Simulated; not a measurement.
Values are calculated unless marked as measured or tabulated.
Species: the lutetium ion Lu+. Configuration: [Xe] 4f14 6s2.

Level of theory: Dirac Kohn-Sham, PW91, spin-unpolarised, spherical densities, finite nucleus; Fermi nuclear charge, rms radius 5.37 fm (a radial shooting solver on a logarithmic mesh with Libxc functionals).

Energy parts (eV):
| part | energy |
|---|---|
| total | -396756.77 |
| kinetic | 442118.79 |
| electron-nucleus | -985893.12 |
| Hartree | 155273.78 |
| exchange-correlation | -8256.22 |

Orbitals (lengths in bohr, moments of r in powers of bohr; r(90%) holds 90 % of the orbital's charge):
orbital  occ.  eigenvalue (eV)  r(90%)
1s1/2       2        -63157.92  0.0351
2s1/2       2        -10752.27   0.127
2p1/2       2        -10265.28   0.112
2p3/2       4        -9147.472   0.122
3s1/2       2        -2443.364   0.312
3p1/2       2        -2227.460   0.304
3p3/2       4        -1989.047   0.324
3d3/2       4        -1621.750   0.296
3d5/2       6        -1569.695   0.301
4s1/2       2        -493.4008   0.687
4p1/2       2        -405.4185   0.706
4p3/2       4        -351.1612   0.754
4d3/2       4        -206.3446   0.814
4d5/2       6        -196.4414   0.831
4f5/2       6         -19.3637    1.23
4f7/2       8         -17.8383    1.26
5s1/2       2         -69.8788    1.69
5p1/2       2         -45.4716    1.92
5p3/2       4         -38.4975    2.09
5d3/2       0          -9.5250    3.70
5d5/2       0          -9.0806    3.83
6s1/2       2         -11.1039    4.74
6p1/2       0          -7.0477    5.95
6p3/2       0          -6.4326    6.34

The highest occupied level is 6s1/2 at -11.104 eV. The density falls to 0.001 e/bohr^3 at r = 4.62 bohr. Summed over all electrons, <r^2> = 56.44 bohr^2, which gives a Langevin (diamagnetic) susceptibility term of -44.7 x 10^-6 cm^3/mol.

Run on one thread of a shared host, so times are rough (Arm Neoverse V2): 0.17 s of CPU time, 0.17 s wall, 17 iterations on 2360 mesh points.
